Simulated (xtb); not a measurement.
xtb input (GFN2-xTB):

```bash
xtb mol.xyz --gfn 2 --ohess tight --chrg 0 --uhf 1
```
mol.xyz:
```
3

Pb     2.31779160     0.47800565    -0.02731447
Pb    -0.66878781     0.53617990    -0.03795207
H     -1.67053144    -0.98751370     0.03271850
```

Output:

```
           -------------------------------------------------
          |                Calculation Setup                |
           -------------------------------------------------

           -------------------------------------------------
          |                 G F N 2 - x T B                 |
           -------------------------------------------------

        Reference                      10.1021/acs.jctc.8b01176
      * Hamiltonian:
        H0-scaling (s, p, d)           1.850000    2.230000    2.230000
        zeta-weighting                 0.500000
      * Dispersion:
        s8                             2.700000
        a1                             0.520000
        a2                             5.000000
        s9                             5.000000
      * Repulsion:
        kExp                           1.500000    1.000000
        rExp                           1.000000
      * Coulomb:
        alpha                          2.000000
        third order                    shell-resolved
        anisotropic                    true
        a3                             3.000000
        a5                             4.000000
        cn-shift                       1.200000
        cn-exp                         4.000000
        max-rad                        5.000000

          ...................................................
          :                      SETUP                      :
          :.................................................:
          :  # basis functions                   9          :
          :  # atomic orbitals                   9          :
          :  # shells                            5          :
          :  # electrons                         9          :
          :  max. iterations                   250          :
          :  Hamiltonian                  GFN2-xTB          :
          :  restarted?                      false          :
          :  GBSA solvation                  false          :
          :  PC potential                    false          :
          :  electronic temp.          300.0000000     K    :
          :  accuracy                    1.0000000          :
          :  -> integral cutoff          0.2500000E+02      :
          :  -> integral neglect         0.1000000E-07      :
          :  -> SCF convergence          0.1000000E-05 Eh   :
          :  -> wf. convergence          0.1000000E-03 e    :
          :  Broyden damping             0.4000000          :
          :  net charge                          0          :
          :  unpaired electrons                  1          :
          ...................................................

 iter      E             dE          RMSdq      gap      omega  full diag
   1     -5.0357451 -0.503575E+01  0.335E+01    0.81       0.0  T
   2     -5.0252412  0.105039E-01  0.232E+01    0.52       1.0  T
   3     -5.0221095  0.313169E-02  0.176E+01    0.89       1.0  T
   4     -5.0548800 -0.327705E-01  0.614E+00    0.57       1.0  T
   5     -5.0520594  0.282059E-02  0.669E+00    0.65       1.0  T
   6     -5.0560661 -0.400667E-02  0.191E+00    0.58       1.0  T
[...]
                xx          xy          yy          xz          yz          zz
 q only:       -0.838      -0.499       0.327      -0.016      -0.007       0.511
  q+dip:        2.745       1.853      -0.992      -0.125      -0.051      -1.752
   full:        3.549       2.375      -1.291      -0.147      -0.060      -2.258

           -------------------------------------------------
          |                Geometry Summary                 |
Molecule has the following symmetry elements: (Cinf) (sigma)
It seems to be the Cinfv point group
           -------------------------------------------------

      molecular mass/u    :      415.4417569
   center of mass at/Å    :        0.9575617       0.3951526      -0.0269032
  moments of inertia/u·Å² :        0.1039791E-05   0.7000430E+03   0.7000430E+03
rotational constants/cm⁻¹ :        0.1621252E+08   0.2408085E-01   0.2408085E-01

 * 1 selected distances

     #   Z          #   Z                                           value/Å
     1  82 Pb       2  82 Pb                                      2.5808694 (max)

 * 1 distinct bonds (by element types)

   Z      Z             #   av. dist./Å        max./Å        min./Å
  82 Pb  82 Pb          1     2.5808694     2.5808694     2.5808694

           -------------------------------------------------
          |               Frequency Printout                |
           -------------------------------------------------
 vibrational frequencies (cm⁻¹)
eigval :        0.00     0.00     0.00     0.00     0.00   194.03
eigval :      194.05   199.50  1528.03
 reduced masses (amu)
   1:204.26   2:204.25   3:206.72   4:206.72   5:206.72   6:  4.48   7:  4.47   8:206.54
   9:  2.17
 IR intensities (km·mol⁻¹)
   1:  1.22   2:  1.22   3:  0.00   4:  0.00   5:  0.00   6:148.07   7:148.07   8:  0.21
   9:958.99
 Raman intensities (Ä⁴*amu⁻¹)
   1:  0.00   2:  0.00   3:  0.00   4:  0.00   5:  0.00   6:  0.00   7:  0.00   8:  0.00
   9:  0.00
 output can be read by thermo (or use thermo option).
 writing <g98.out> molden fake output.
 recommended (thermochemical) frequency scaling factor: 1.0
           -------------------------------------------------
          |             Thermodynamic Functions             |
           -------------------------------------------------

cin symmetry found (for desy threshold:  0.10E+00) used in thermo

          ...................................................
          :                      SETUP                      :
          :.................................................:
          :  # frequencies                           4      :
          :  # imaginary freq.                       0      :
          :  linear?                              true      :
          :  only rotor calc.                    false      :
          :  symmetry                              cin      :
          :  rotational number                       1      :
          :  scaling factor                  1.0000000      :
          :  rotor cutoff                   50.0000000 cm⁻¹ :
          :  imag. cutoff                  -20.0000000 cm⁻¹ :
          :.................................................:

    mode    ω/cm⁻¹     T·S(HO)/kcal·mol⁻¹    T·S(FR)/kcal·mol⁻¹   T·S(vib)
   ------------------------------------------------------------------------
       1    194.03    -0.65263 ( 99.56%)    -0.65479 (  0.44%)    -0.65264
       2    194.05    -0.65258 ( 99.56%)    -0.65476 (  0.44%)    -0.65259
       3    199.50    -0.63736 ( 99.61%)    -0.64656 (  0.39%)    -0.63739
   ------------------------------------------------------------------------

   temp. (K)  partition function   enthalpy   heat capacity  entropy
                                   cal/mol     cal/K/mol   cal/K/mol   J/K/mol
 298.15  VIB   4.38                 1070.644      5.594      6.526
         ROT  0.861E+04              592.502      1.987     19.992
         INT  0.377E+05             1663.146      7.581     26.518
         TR   0.819E+28             1481.254      4.968     43.943
         TOT                        3144.3996    12.5495    70.4615   294.8111

       T/K    H(0)-H(T)+PV         H(T)/Eh          T*S/Eh         G(T)/Eh
   ------------------------------------------------------------------------
    298.15    0.501092E-02    0.983065E-02    0.334786E-01   -0.236479E-01
   ------------------------------------------------------------------------

         :::::::::::::::::::::::::::::::::::::::::::::::::::::
         ::                  THERMODYNAMIC                  ::
         :::::::::::::::::::::::::::::::::::::::::::::::::::::
Note: The following floating-point exceptions are signalling: IEEE_DENORMAL
normal termination of xtb
         :: total free energy          -5.091444972930 Eh   ::
         ::.................................................::
         :: total energy               -5.067797075477 Eh   ::
         :: zero point energy           0.004819733702 Eh   ::
         :: G(RRHO) w/o ZPVE           -0.028467631155 Eh   ::
         :: G(RRHO) contrib.           -0.023647897453 Eh   ::
         :::::::::::::::::::::::::::::::::::::::::::::::::::::

optimized geometry written to: xtbopt.xyz

           -------------------------------------------------
          | TOTAL ENERGY               -5.067797075477 Eh   |
          | TOTAL ENTHALPY             -5.057966422061 Eh   |
          | TOTAL FREE ENERGY          -5.091444972930 Eh   |
          | GRADIENT NORM               0.000087144385 Eh/α |
          | HOMO-LUMO GAP               3.097853634381 eV   |
           -------------------------------------------------

------------------------------------------------------------------------
------------------------------------------------------------------------
 total:
 SCF:
 ANC optimizer:
 analytical hessian:
```
